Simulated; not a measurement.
TaCl2Me3 (C3H9Cl2Ta). Total charge 0; triplet. Geometry PBE0-D4/def2-SVP, that of the neutral singlet; atoms count from 1.

```xyz
15

Ta   -0.007   -0.008    0.000
Cl   -1.391   -1.888   -0.127
Cl    1.378    1.871    0.124
C    -1.231    0.803    1.562
H    -0.772    0.479    2.516
H    -2.263    0.421    1.531
H    -1.248    1.904    1.549
C    -0.431    0.461   -2.050
H     0.431    0.924   -2.556
H    -1.256    1.199   -2.036
H    -0.764   -0.417   -2.625
C     1.660   -1.266    0.488
H     2.122   -1.558   -0.475
H     1.353   -2.184    1.012
H     2.420   -0.741    1.086
```

In the def2 sets Ta takes a core potential; there is no spin–orbit coupling. At PBE0-D4/def2-TZVP a singlet of charge 0 lies 3.72 eV below the triplet at the same geometry.

**Question.** Estimate the Mulliken populations from the PBE0/def2-TZVP orbitals of the program.

**Answer.** 
```
atom  charge (e)  spin (α − β)  d electrons
 Ta1        0.92          1.09         2.99
 Cl2       -0.37          0.09            –
 Cl3       -0.37          0.10            –
  C4       -0.62          0.06            –
  H5        0.16          0.00            –
  H6        0.17          0.01            –
  H7        0.17          0.01            –
  C8       -0.51          0.50            –
  H9        0.19          0.02            –
 H10        0.19          0.00            –
 H11        0.19          0.03            –
 C12       -0.62          0.07            –
 H13        0.17          0.02            –
 H14        0.17          0.00            –
 H15        0.17          0.00            –
```
Mulliken values and Mayer orders depend strongly on the basis.

**Question.** Where does the spin sit?

**Answer.** Summed by element: Ta 1.09, Cl 0.19, C 0.62, H 0.10, of 2 unpaired in all. Largest on single atoms: Ta1 1.09, C8 0.50, Cl3 0.10.

**Question.** And the Mayer bond orders between bonded heavy atoms (over 0.3)?

**Answer.** Ta1–Cl2 1.08 (2.34 Å); Ta1–Cl3 1.07 (2.34 Å); Ta1–C4 0.91 (2.14 Å); Ta1–C8 0.63 (2.14 Å); Ta1–C12 0.90 (2.14 Å).
